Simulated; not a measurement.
Species: Lv. Configuration: [Rn] 5f14 6d10 7s2 7p4 (a chosen configuration; the ground configuration is not known).

All-electron calculation, scalar-relativistic Kohn-Sham, r2SCAN, spin-polarised, spherical densities, finite nucleus; open shells are filled with parallel spins first (spin-orbit coupling, left out, can overturn this in heavy ions); meta-GGA in the generalised Kohn-Sham scheme; Fermi nuclear charge, rms radius 6.12 fm (estimated from 0.836 A^(1/3) + 0.57 fm). Program: a radial shooting solver on a logarithmic mesh with Libxc functionals.

Energy parts (hartree):
total: -51652.0615
kinetic: 70733.9701
electron-nucleus: -139764.0999
Hartree: 18107.8750
exchange-correlation: -729.8066

Orbitals (lengths in bohr, moments of r in powers of bohr; r(max) is where P^2 peaks; r(90%) holds 90 % of the orbital's charge):
orbital,occ.,eigenvalue (hartree),r(90%),r(max)
1s up,1,-7798.367,0.0176,0.004745
1s down,1,-7798.366,0.0176,0.004745
2s up,1,-1619.031,0.0611,0.03185
2s down,1,-1619.031,0.0611,0.03185
2p up,3,-1182.498,0.0654,0.03032
2p down,3,-1182.497,0.0654,0.03032
3s up,1,-438.8624,0.149,0.09299
3s down,1,-438.8620,0.149,0.09299
3p up,3,-322.8105,0.168,0.1029
3p down,3,-322.8102,0.168,0.1029
3d up,5,-257.5220,0.160,0.08575
3d down,5,-257.5216,0.160,0.08575
4s up,1,-128.3411,0.307,0.2066
4s down,1,-128.3404,0.307,0.2066
4p up,3,-90.80992,0.352,0.2345
4p down,3,-90.80932,0.352,0.2345
4d up,5,-65.91695,0.372,0.2377
4d down,5,-65.91629,0.372,0.2377
4f up,7,-43.54951,0.363,0.2000
4f down,7,-43.54886,0.363,0.2000
5s up,1,-34.80062,0.594,0.4110
5s down,1,-34.79874,0.594,0.4110
5p up,3,-22.28501,0.696,0.4752
5p down,3,-22.28363,0.696,0.4753
5d up,5,-13.06521,0.794,0.5210
5d down,5,-13.06365,0.794,0.5210
5f up,7,-4.69190,0.955,0.5653
5f down,7,-4.68969,0.955,0.5652
6s up,1,-7.10785,1.18,0.8019
6s down,1,-7.10350,1.18,0.8019
6p up,3,-3.54245,1.49,0.9745
6p down,3,-3.54099,1.49,0.9749
6d up,5,-0.99943,2.08,1.214
6d down,5,-0.99251,2.05,1.213
7s up,1,-0.82939,2.86,1.751
7s down,1,-0.79069,2.79,1.731
7p up,3,-0.22140,4.44,2.498
7p down,1,-0.15966,4.69,2.497

The highest occupied level is 7p down at -4.344 eV. Summed over all electrons, <r^2> = 96.38 bohr^2, which gives a Langevin (diamagnetic) susceptibility term of -76.3 x 10^-6 cm^3/mol.

Time and hardware: the run behind this needed 0.46 s on one thread (processor not recorded).
